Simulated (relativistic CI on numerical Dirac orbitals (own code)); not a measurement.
Electric-dipole lines of Bh VII

Method of calculation: Dirac-Coulomb-Breit CI, KLI orbitals optimised for each configuration, a model potential for QED, unscaled Slater integrals (own radial code, finite nucleus).

CI space (outside the closed core [Xe] 4f14 5d10 6s2): 5f¹⁴6p⁶6d, 5f¹⁴6p⁶7s, 5f¹⁴6p⁶6f, 5f¹⁴6p⁶7p, 5f¹⁴6p⁵6d², 5f¹⁴6p⁶6g, 5f¹⁴6p⁶7d, 5f¹⁴6p⁶8s, 5f¹⁴6p⁶8p, 5f¹³6p⁶6d², 5f¹⁴6p⁶5g, 5f¹⁴6p⁶7f, 5f¹³6p⁶6d7s, 5f¹³6p⁶6d5g. Double excitations out of closed p, d and f shells are left out; levels of such configurations are missing from the list, as are those of other unlisted configurations, and high levels can miss mixing partners.

```
λ vac (nm)                   Lower                     Upper   A (s⁻¹)  log gf  S velocity/length
    16.783     5f¹⁴6p⁶6d ²D3/2 [1]   5f¹⁴6p⁵6d² ²D°3/2 [178]  3.17e+11    0.73               0.61
    16.901     5f¹⁴6p⁶6d ²D3/2 [1]   5f¹⁴6p⁵6d² ²D°3/2 [176]  1.90e+11    0.51               0.61
    17.105     5f¹⁴6p⁶6d ²D5/2 [2]   5f¹⁴6p⁵6d² ²D°5/2 [180]  3.96e+11    1.02               0.59
    17.138     5f¹⁴6p⁶6d ²D3/2 [1]   5f¹⁴6p⁵6d² ⁴D°1/2 [175]  2.47e+11    0.34               0.59
    17.705     5f¹⁴6p⁶6d ²D5/2 [2]   5f¹⁴6p⁵6d² ⁴D°7/2 [174]  2.56e+10   -0.02               0.60
    18.133     5f¹⁴6p⁶6d ²D3/2 [1]   5f¹⁴6p⁵6d² ⁴G°5/2 [168]  1.16e+11    0.54               0.61
    23.645     5f¹⁴6p⁶6d ²D3/2 [1]   5f¹⁴6p⁵6d² ²D°5/2 [160]  8.89e+10    0.65               0.52
    24.358     5f¹⁴6p⁶6d ²D3/2 [1]    5f¹⁴6p⁶7f ²F°5/2 [153]  1.84e+11    0.99               0.56
    24.735     5f¹⁴6p⁶6d ²D5/2 [2]   5f¹⁴6p⁵6d² ²D°5/2 [160]  1.83e+11    1.00               0.50
    24.886     5f¹⁴6p⁶6d ²D3/2 [1]   5f¹³6p⁶6d² ²F°5/2 [145]  9.86e+09   -0.26               0.57
    25.086     5f¹⁴6p⁶6d ²D3/2 [1]   5f¹⁴6p⁵6d² ²P°1/2 [143]  2.36e+11    0.65               0.51
    25.516     5f¹⁴6p⁶6d ²D5/2 [2]    5f¹⁴6p⁶7f ²F°5/2 [153]  3.95e+10    0.36               0.53
    25.615     5f¹⁴6p⁶6d ²D5/2 [2]   5f¹⁴6p⁵6d² ²P°3/2 [151]  1.83e+11    0.86               0.54
    25.663     5f¹⁴6p⁶6d ²D5/2 [2]    5f¹⁴6p⁶7f ²F°7/2 [150]  1.12e+11    0.94               0.55
    25.844     5f¹⁴6p⁶6d ²D5/2 [2]  5f¹³6p⁶6d7s ²F°7/2 [148]  3.67e+10    0.47               0.55
    25.901     5f¹⁴6p⁶6d ²D3/2 [1]   5f¹³6p⁶6d² ²D°3/2 [132]  1.32e+11    0.72               0.51
    26.209     5f¹⁴6p⁶6d ²D5/2 [2]  5f¹³6p⁶6d7s ²F°7/2 [144]  7.15e+09   -0.23               0.60
    26.581     5f¹⁴6p⁶6d ²D3/2 [1]    5f¹⁴6p⁶7f ²F°5/2 [119]  4.30e+10    0.44               0.54
    27.200     5f¹⁴6p⁶7s ²S1/2 [3]  5f¹³6p⁶6d7s ²P°1/2 [161]  4.06e+10   -0.05               0.68
    27.640     5f¹⁴6p⁶6d ²D5/2 [2]    5f¹⁴6p⁶7f ²F°7/2 [127]  2.16e+10    0.30               0.53
    27.706     5f¹⁴6p⁶7s ²S1/2 [3]  5f¹³6p⁶6d7s ²P°3/2 [157]  5.52e+10    0.40               0.74
    37.704     5f¹⁴6p⁶6d ²D3/2 [1]      5f¹⁴6p⁶6f ²F°5/2 [6]  1.43e+10    0.26               0.77
    40.157     5f¹⁴6p⁶6d ²D5/2 [2]      5f¹⁴6p⁶6f ²F°7/2 [7]  1.86e+10    0.55               0.73
    56.104    5f¹⁴6p⁶6f ²F°5/2 [6]     5f¹⁴6p⁶6g ²G7/2 [167]  1.91e+09   -0.14               0.69
    56.957    5f¹⁴6p⁶6f ²F°7/2 [7]     5f¹⁴6p⁶6g ²G9/2 [166]  1.73e+09   -0.07               0.68
    60.161     5f¹⁴6p⁶6d ²D5/2 [2]      5f¹⁴6p⁶7p ²P°3/2 [5]  6.42e+09    0.14               0.71
    65.749    5f¹⁴6p⁶7p ²P°1/2 [4]       5f¹⁴6p⁶7d ²D3/2 [8]  1.03e+10    0.43               0.91
    75.840     5f¹⁴6p⁶6d ²D3/2 [1]      5f¹⁴6p⁶7p ²P°1/2 [4]  4.37e+09   -0.12               0.47
    78.502     5f¹⁴6p⁶7s ²S1/2 [3]      5f¹⁴6p⁶7p ²P°3/2 [5]  6.09e+09    0.35               0.87
    78.998     5f¹⁴6p⁶7d ²D3/2 [8]    5f¹⁴6p⁶7f ²F°5/2 [153]  1.73e+09   -0.01               1.34
    85.195    5f¹⁴6p⁶7d ²D5/2 [14]    5f¹⁴6p⁶7f ²F°7/2 [150]  1.35e+09    0.07               1.26
    88.901    5f¹⁴6p⁶6f ²F°5/2 [6]     5f¹⁴6p⁶5g ²G7/2 [122]  8.32e+09    0.90               1.02
    91.094    5f¹⁴6p⁶6f ²F°7/2 [7]     5f¹⁴6p⁶5g ²G9/2 [121]  8.33e+09    1.02               1.02
    92.458    5f¹⁴6p⁶7p ²P°3/2 [5]      5f¹⁴6p⁶8s ²S1/2 [15]  5.79e+09    0.17               0.98
    94.281    5f¹⁴6p⁶7p ²P°3/2 [5]      5f¹⁴6p⁶7d ²D5/2 [14]  6.75e+09    0.73               0.92
    100.91    5f¹⁴6p⁶7p ²P°3/2 [5]       5f¹⁴6p⁶7d ²D3/2 [8]  9.68e+08   -0.23               0.92
    108.39     5f¹⁴6p⁶7d ²D3/2 [8]    5f¹⁴6p⁶7f ²F°5/2 [119]  2.71e+09    0.46               0.86
    111.72    5f¹⁴6p⁶7d ²D5/2 [14]    5f¹⁴6p⁶7f ²F°7/2 [127]  2.87e+09    0.63               0.92
    134.42     5f¹⁴6p⁶7s ²S1/2 [3]      5f¹⁴6p⁶7p ²P°1/2 [4]  1.34e+09   -0.14               0.75
    159.23  5f¹⁴6p⁶7f ²F°7/2 [127]     5f¹⁴6p⁶6g ²G9/2 [166]  2.21e+09    0.92               0.64
    175.46    5f¹⁴6p⁶7d ²D5/2 [14]     5f¹⁴6p⁶8p ²P°3/2 [83]  1.16e+09    0.33               1.06
    182.14    5f¹⁴6p⁶8s ²S1/2 [15]     5f¹⁴6p⁶8p ²P°3/2 [83]  1.24e+09    0.39               1.07
    248.53     5f¹⁴6p⁶7d ²D3/2 [8]     5f¹⁴6p⁶8p ²P°1/2 [43]  5.34e+08    0.00               0.90
    429.89    5f¹⁴6p⁶6f ²F°7/2 [7]      5f¹⁴6p⁶7d ²D5/2 [14]  7.59e+07    0.10               0.52
    533.92    5f¹⁴6p⁶6f ²F°5/2 [6]       5f¹⁴6p⁶7d ²D3/2 [8]  4.22e+07   -0.14               0.41
```

Terms are leading LS components. Brackets give the number of a level in order of energy, since labels repeat. The list gives strong lines, with weight on those to low levels, among the lowest 180 of 439 levels, so that lines to higher ones, which can be the strongest, are missing. Levels whose partners in the same complex of configurations lie outside the list can be far off, and so can their lines. Rates are taken at the computed energies, electric ones in the length gauge. A velocity-to-length ratio far from 1 marks an uncertain rate.

At this charge configurations can still be misplaced by up to about 7 % of their energy. Levels and lines within the n = 5 or 6 shells can be off by up to 10 % or somewhat more, and those that change n by about 2 %, since core polarisation is missing. Levels that differ in their count of f electrons can be misplaced by several ten thousand cm⁻¹, since the correlation energy of f electrons is missing or only estimated; rates across such gaps can be off by orders of magnitude.

LS names give the leading component of a level, which can be under half, so a name can repeat, a term be missing and a line seem to break the LS rules.

Time and hardware: the run behind this took 3.5 s of wall time on one thread of AMD EPYC 7R43 (Zen 3). The host was shared, so the time is rough.
